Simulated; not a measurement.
CH₆Cl₂OSi, closed shell: at the end structure of a reaction step.

The input file, in.yaml:

```yaml
crystal:
  periodic: [false, false, false]
  atoms:
    - {symbol: Si, position_ang: [-1.176713, -0.281965, -0.928144]}
    - {symbol: Cl, position_ang: [3.140209, -0.273178, -1.043362]}
    - {symbol: H, position_ang: [-0.754702, -0.700407, -2.275964]}
    - {symbol: H, position_ang: [-2.089506, -1.236156, -0.259835]}
    - {symbol: Cl, position_ang: [-2.169992, 1.505522, -1.046391]}
    - {symbol: H, position_ang: [1.882182, -0.210954, -0.718166]}
    - {symbol: O, position_ang: [0.202671, -0.114617, -0.056085]}
    - {symbol: C, position_ang: [0.227363, 0.257387, 1.315376]}
    - {symbol: H, position_ang: [-0.423604, -0.393526, 1.906297]}
    - {symbol: H, position_ang: [-0.090477, 1.295592, 1.436324]}
    - {symbol: H, position_ang: [1.252569, 0.152102, 1.670149]}
basis:
  gaussian: {orbitals: def2-TZVPP}
correlation: {method: ccsd_t}
```

Command:

```bash
dft run in.yaml --threads 8 --pin off --events-out ev --progress --plain --max-ram 19148MiB
```

Output of the program:

```
Functional definition: HF
  name "HF"
  cite "Fock, Z. Phys. 61, 126 (1930) doi:10.1007/BF01340294"
  parent pbe
  exchange = exact_x
  correlation = 0
1588 factors; integrals over basis functions are off by at most 1.3e-3 eV
mean field evaluation 1: about -36034.2069 eV, gradient 3.2e1 eV
mean field evaluation 2: about -36034.4937 eV, gradient 3.3e1 eV
mean field evaluation 4: about -36037.0792 eV, gradient 4.2e0 eV
mean field evaluation 8: about -36037.1357 eV, gradient 2.8e-1 eV
mean field evaluation 16: about -36034.2069 eV, gradient 3.2e1 eV
mean field -36037.13612617 eV, -1324.3403257886 hartree, gradient 3.5e-6 eV, S^2 0.000000; 0 other end points of the search recorded, 0 dependent functions left out
17 core orbitals not correlated: weight in the atoms' cores, before any rotation towards them, 1.000 or more for the frozen orbitals, at most 0.000 for the correlated occupied ones
reference -36037.13612617 eV, -1324.3403257886 hartree; 17, 17 occupied and 238, 238 virtual orbitals, 1588 factors
second order -25.39975656 eV of doubles, -0.00000000 eV of singles
cycle   1  -26.41316622 eV  change    -1.0e0 eV  update   1.0e-1
cycle   2  -27.01553472 eV  change   -6.0e-1 eV  update   2.9e-2
cycle   3  -27.13472630 eV  change   -1.2e-1 eV  update   1.4e-2
cycle   4  -27.12486451 eV  change    9.9e-3 eV  update   2.9e-3
cycle   5  -27.12395700 eV  change    9.1e-4 eV  update   1.2e-3
cycle   6  -27.12428229 eV  change   -3.3e-4 eV  update   3.6e-4
cycle   7  -27.12410833 eV  change    1.7e-4 eV  update   1.4e-4
cycle   8  -27.12411612 eV  change   -7.8e-6 eV  update   3.9e-5
perturbative correction -1.02312258 eV, -0.0375990612 hartree
Total energy: -36065.28336486 eV, -1325.3747177317 hartree
```

Hardware: 8 CPU threads of an Arm Neoverse V2, shared host. Wall time 120 s; peak host memory 6.9 GiB.
